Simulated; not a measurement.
Os IV, configuration [Kr] 4d10 4f14 5s2 5p5.75 5d5.25 (fractional occupations, a model configuration). Method: Dirac Kohn-Sham, PBE, spin-unpolarised, spherical densities, finite nucleus; open shells are shared between the two j in proportion to 2j + 1; Fermi nuclear charge, rms radius 5.4126 fm; computed with a radial shooting solver on a logarithmic mesh with Libxc functionals.

Radial electron density D(r) = 4 pi r^2 rho(r):

r (bohr)  D(r) (e/bohr)
0.001405          14.71
0.001905          22.63
0.002581          33.86
0.003498          48.85
0.004703          66.59
0.006374          85.84
0.008639          101.7
0.01171           108.7
0.01574           104.9
0.02133           96.99
0.02891           100.6
0.03918           122.4
0.05268           139.7
0.0714            127.0
0.09676           109.0
0.1311            123.7
0.1763            121.4
0.2389            78.00
0.3238            72.65
0.4389            78.80
0.5901            48.12
0.7997            23.99
1.084             15.96
1.469             8.548
1.975             3.114
2.676            0.7259
3.627           0.09004
4.916          0.003955

D(r) has 4 maxima, at r = 0.0121, 0.0544, 0.151, 0.399 bohr, and minima at 0.0235, 0.0983, 0.283 bohr, inside which lie 2.02, 11.12, 29.94 electrons.

The run behind this took 0.25 s of wall time on one thread (processor not recorded).
